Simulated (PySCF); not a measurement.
Isomers of C10H13B, from PBE0-D3(BJ)/def2-SVP geometry optimisation, gas phase in PySCF 2.14.0. One conformer each, no zero-point energy, no frequencies.

Question: Which isomer lies lowest at this level?
A. `[BH:1]1[CH2:2][CH2:3][CH2:4][C@H:5]1[c:6]1[cH:7][cH:8][cH:9][cH:10][cH:11]1` with C4–C5–C6–C7 -114°, C5–B1–C2–C3 11°, B1–C2–C3–C4 -30°, C2–C3–C4–C5 39°, C3–C4–C5–C6 -165°: A = 3054, B = 605.8, C = 578.2 MHz, dipole 0.76 D
B. `[CH2:1]=[CH:2][C:3]1=[C:4]([CH2:5][CH3:6])[CH:7]=[CH:8][CH:9]=[CH:10][BH:11]1` with C1–C2–C3–C4 -152°, C3–C4–C5–C6 -92°: A = 1362, B = 995.6, C = 605.6 MHz, dipole 2.16 D
C. `CB(C)C1=C[C@H]2C=C[C@@H]1C=C2`: A = 2060, B = 851.4, C = 769.0 MHz, dipole 0.72 D
D. `[CH3:1][B:2]([CH3:3])[C:4]1=[CH:5]/[CH:6]=[CH:7]\[CH:8]=[CH:9]/[CH:10]=[CH:11]\1` with C4–C5–C6–C7 -56°, C6–C7–C8–C9 54°, C8–C9–C10–C11 -55°, B2–C4–C11–C10 -121°: A = 1850, B = 786.8, C = 623.5 MHz, dipole 0.47 D

Answer: A. That is `B1CCC[C@H]1c1ccccc1`, 36.4 kcal/mol below the next.

| SMILES | mapped SMILES | E (Eh) | relative (kcal/mol) | relative (kJ/mol) | dipole (D) |
| --- | --- | --- | --- | --- | --- |
| B1CCC[C@H]1c1ccccc1 | [BH:1]1[CH2:2][CH2:3][CH2:4][C@H:5]1[c:6]1[cH:7][cH:8][cH:9][cH:10][cH:11]1 | -412.96418 | 0.0 | 0.0 | 0.76 |
| C=CC1=C(CC)C=CC=CB1 | [CH2:1]=[CH:2][C:3]1=[C:4]([CH2:5][CH3:6])[CH:7]=[CH:8][CH:9]=[CH:10][BH:11]1 | -412.90624 | 36.4 | 152.1 | 2.16 |
| CB(C)C1=C[C@H]2C=C[C@@H]1C=C2 | [CH3:1][B:2]([CH3:3])[C:4]1=[CH:5][C@@H:6]2[CH:7]=[CH:8][C@H:9]1[CH:10]=[CH:11]2 | -412.90610 | 36.4 | 152.5 | 0.72 |
| CB(C)C1=C/C=C\C=C/C=C\1 | [CH3:1][B:2]([CH3:3])[C:4]1=[CH:5]/[CH:6]=[CH:7]\[CH:8]=[CH:9]/[CH:10]=[CH:11]\1 | -412.89885 | 41.0 | 171.5 | 0.47 |

As drawn, the lowest has an aromatic ring, which the highest lacks; the highest has a C=C bond outside aromatic rings, which the lowest lacks.

Cost: 4 timed runs behind this (PBE0-D3(BJ)/def2-SVP geometry optimisation; inputs of 24 atoms) needed 1.7 to 12 min of wall time each, on one thread of various Arm Neoverse and Intel Xeon processors (where recorded). Some hosts were shared with other jobs.
